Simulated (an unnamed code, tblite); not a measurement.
Isomers of Cd8Te9⁻ (doublet), found by a short tight-binding search and relaxed with PBE-D4/def2-SVP in the unnamed code.

In the def2 sets Cd, Te take a core potential; there is no spin–orbit coupling. The xTB rows come from tblite. Single mean-field runs in def2-SVP, def2-mTZVP are fitted with def2-universal-jkfit.

Run but left out: GFN1-xTB (tight binding far off the other levels).

Other spin states weren't relaxed.

A:

Cartesian coordinates in Å:
```
Cd 1.892 -3.213 -0.518
Cd -3.658 -1.602 1.181
Cd -0.503 2.583 -1.796
Cd -3.604 -1.739 -1.709
Cd -2.838 1.395 0.511
Cd 4.420 -2.143 0.638
Cd -1.833 -0.609 3.149
Cd 3.084 0.206 1.811
Te -3.033 1.496 -2.188
Te -0.924 -3.232 -1.357
Te 0.676 -1.822 2.284
Te 3.183 -0.673 -1.818
Te 0.604 2.205 1.008
Te 1.751 3.556 -3.021
Te 2.988 1.979 -0.956
Te -0.359 -0.715 -0.096
Te -1.846 2.328 2.875
```

B:

```xyz
17

Cd    2.830    2.692   -1.067
Cd   -6.417    3.121   -1.008
Cd    2.964   -3.064    2.818
Cd   -0.148    3.840   -2.232
Cd   -2.975    1.850   -2.098
Cd    1.831   -0.327   -0.314
Cd    0.900   -5.495    2.484
Cd   -0.517   -2.240    1.544
Te   -1.038   -0.705   -0.789
Te    1.759    5.156   -0.777
Te   -4.801    0.871   -0.366
Te    3.542   -5.678    3.022
Te   -0.230    1.908    0.109
Te   -1.902    3.180   -4.174
Te    1.680   -0.732    2.602
Te    4.095    0.387   -1.634
Te   -1.573   -4.762    1.879
```

C:

```xyz
17

Cd    1.869   -2.450   -1.279
Cd   -1.465   -0.572    0.239
Cd   -0.034   -2.808    2.177
Cd   -0.895    3.315    1.114
Cd    1.661    3.371    2.279
Cd   -3.544   -0.384   -3.082
Cd    4.216    1.986    1.459
Cd   -4.465    0.974    0.423
Te    0.826    0.567    3.333
Te   -0.157    0.906   -3.891
Te    3.568   -1.178    0.757
Te   -1.888    0.962    2.764
Te    2.169    0.012   -2.684
Te    0.144   -4.527   -0.960
Te    1.377    0.543    0.253
Te   -1.973   -2.715   -1.489
Te   -1.409    1.998   -1.413
```

D:

Cartesian coordinates in Å:
```
Cd -1.700 2.113 -2.472
Cd 0.871 -4.360 -2.026
Cd 0.143 0.215 -3.496
Cd 0.910 -1.953 0.607
Cd -1.040 2.513 2.201
Cd 1.941 -1.907 -2.976
Cd 0.473 -1.221 3.636
Cd 3.567 0.993 -3.762
Te -2.558 -3.196 2.631
Te -0.352 5.019 1.374
Te 3.240 -0.961 -0.526
Te -3.324 -0.606 2.167
Te 0.131 4.268 -1.272
Te 1.598 1.690 -0.886
Te -0.855 0.457 0.213
Te -0.698 -4.177 0.390
Te -2.347 1.112 4.198
```

Q: Estimate their order by electronic energy at PBE0-D4/def2-SVP, counted from the lowest.

A: B (0.00) < D (4.14) < A (4.22) < C (4.55), in eV.

Q: Do the other levels pick the same lowest one?

A: Not GFN2-xTB. Energies above each level's lowest (eV):

```json
{"level": "GFN2-xTB", "A": "0.00", "B": "0.44", "C": "0.08", "D": "1.29"}
{"level": "PBE-D4/def2-SVP", "A": "2.73", "B": "0.00", "C": "2.99", "D": "2.65"}
{"level": "BLYP-D4/def2-SVP", "A": "2.30", "B": "0.00", "C": "1.91", "D": "1.78"}
{"level": "r2SCAN-D4/def2-SVP", "A": "4.17", "B": "0.00", "C": "4.87", "D": "4.17"}
{"level": "r2SCAN-D4/def2-mTZVP", "A": "4.08", "B": "0.00", "C": "4.82", "D": "4.12"}
{"level": "PBE0-D4/def2-SVP", "A": "4.22", "B": "0.00", "C": "4.55", "D": "4.14"}
```
Point groups (tolerance 0.1 Å): A not assigned, B not assigned, C not assigned, D not assigned. Lower isomers may exist.

Wall time of the runs with 17 atoms in the input: BLYP-D4/def2-SVP single point in the unnamed code (4 runs), 5.5 to 6.5 s each on one NVIDIA H100 GPU, with 2 threads; PBE0-D4/def2-SVP single point in the unnamed code (4 runs), 4.9 to 6.5 s each on one NVIDIA H100 GPU, with 2 threads; PBE-D4/def2-SVP single point in the unnamed code (4 runs), 7 to 11 s each on one NVIDIA H100 GPU, with 2 threads; r2SCAN-D4/def2-mTZVP single point in the unnamed code (4 runs), 8.6 to 10 s each on one NVIDIA H100 GPU, with 2 threads; r2SCAN-D4/def2-SVP single point in the unnamed code (4 runs), 7.5 to 11 s each on one NVIDIA H100 GPU, with 2 threads. They ran on 2 threads of AMD EPYC 7R13, plus one NVIDIA H100 GPU. Each time covers all that its run computed. The hosts and some GPUs were shared, so the times are rough. The unnamed code was a development build.
